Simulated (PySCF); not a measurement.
Input of an EPR job (settings, then geometry in Å):

```
{"job": {"kind": "epr"}, "charge": 0, "multiplicity": 6}
Mn    -0.005830    -0.031878    -0.006611
Br    -0.096321    -0.144076     2.318980
Br     0.085751     0.078744    -2.332259
```

The calculation used PySCF 2.14.0, UKS PBE0, def2-TZVP with uncontracted s and p shells and three added tight s functions on Br Mn, non-relativistic, mean-field spin-orbit, GIAO. Geometry: PBE0-D3(BJ)/def2-SVP; no solvent, vibrations or thermal averaging. Scalar relativity, which matters for contact couplings of copper and heavier atoms, is left out.

Output of the driver script. Atoms in this output count from 0.

```
starts in def2-SVP, energy above the lowest (Eh): 0.00000 0.00000 0.00000 0.00000
UKS, coarse grid
  cycle   1  E = -6274.24188556  |g| = 3.08e+01
  cycle   2  E = -6227.16972279  |g| = 2.50e+01
  cycle   3  E = -6289.42754442  |g| = 8.19e+00
  cycle   4  E = -6296.44716408  |g| = 2.81e+00
  cycle   5  E = -6286.15817389  |g| = 4.28e+00
  cycle   6  E = -6296.57841173  |g| = 2.57e+00
  cycle   7  E = -6296.50627474  |g| = 2.58e+00
  cycle   8  E = -6296.40119554  |g| = 2.66e+00
  cycle   9  E = -6297.56883158  |g| = 1.60e+00
  cycle  10  E = -6297.87038053  |g| = 1.23e+00
  cycle  11  E = -6298.65195770  |g| = 3.42e-01
  cycle  12  E = -6298.69215583  |g| = 1.66e-01
  cycle  13  E = -6298.69904233  |g| = 9.86e-02
  cycle  14  E = -6298.70285712  |g| = 1.86e-02
  cycle  15  E = -6298.70294227  |g| = 4.85e-03
  cycle  16  E = -6298.70294673  |g| = 1.51e-03
  cycle  17  E = -6298.70295325  |g| = 5.97e-04
UKS, final grid
  cycle   1  E = -6298.70296045  |g| = 5.80e-04
  cycle   2  E = -6298.70296017  |g| = 1.03e-03
  cycle   3  E = -6298.70296062  |g| = 1.80e-04
  cycle   4  E = -6298.70296063  |g| = 2.57e-05
E = -6298.70296063 Eh   <S^2> = 8.7682 (exact 8.7500)
g shifts (ppm)      1          2          3
  rmc          -653       -653       -653
  gc             57         55         55
  oz_so           0       8311       8312
  total        -596       7714       7714
hyperfine (MHz)  atom isotope    a_iso     a_fc   dipolar eigenvalues
    0  55Mn      66.71      67.08     -0.10      0.05      0.05
    1  79Br       4.73       5.73    -26.51     13.25     13.25
    2  79Br       4.74       5.73    -26.50     13.25     13.25
zero-field splitting (cm-1)  D = 1.6187  E = 0.0000  (spin-spin 0.1307, spin-orbit 1.4880)
```

|g| in the SCF lines is the orbital gradient. In the g block, columns 1 to 3 are the principal axes in rising order; rmc is the relativistic mass correction, gc the gauge correction and oz_so the orbital-Zeeman/spin–orbit term. a_fc is the Fermi-contact part of a_iso, the rest being spin–orbit.

**Question.** Is the state sound, as far as the log shows?

**Answer.** The SCF converged after 21 cycles in all, 17 of them on the coarse grid; no stability test was run. The unrestricted determinant has ⟨S²⟩ = 8.7682 (exact 8.7500), so spin contamination is small.

**Question.** What are the principal g values and g_iso?

**Answer.** Adding the total shifts to 2.002319 gives 2.00172, 2.01003, 2.01003; their mean shift is 4944 ppm, so g_iso = 2.00726.

**Question.** How large is the spin–orbit part of a_iso for atom 1 (79Br)?

**Answer.** a_iso − a_fc = 4.73 − (5.73) ≈ -0.99 MHz.

The species is `[Br][Mn][Br]` [sextet]. The run used 252 basis functions and 24 iterations of the response equations. D and E are the axial and rhombic zero-field parameters; the spin–spin part comes from the singly occupied natural orbitals, the spin–orbit part from second order. 

Hardware: one thread of an Intel Xeon Platinum 8488C, shared host with 96 logical CPUs at a one-minute load of 29. Cost: 5.2 min (grids of density and orbitals included), 1.0 GiB resident at most.
Labels such as C1 count atoms from 1, the log's own numbers from 0.
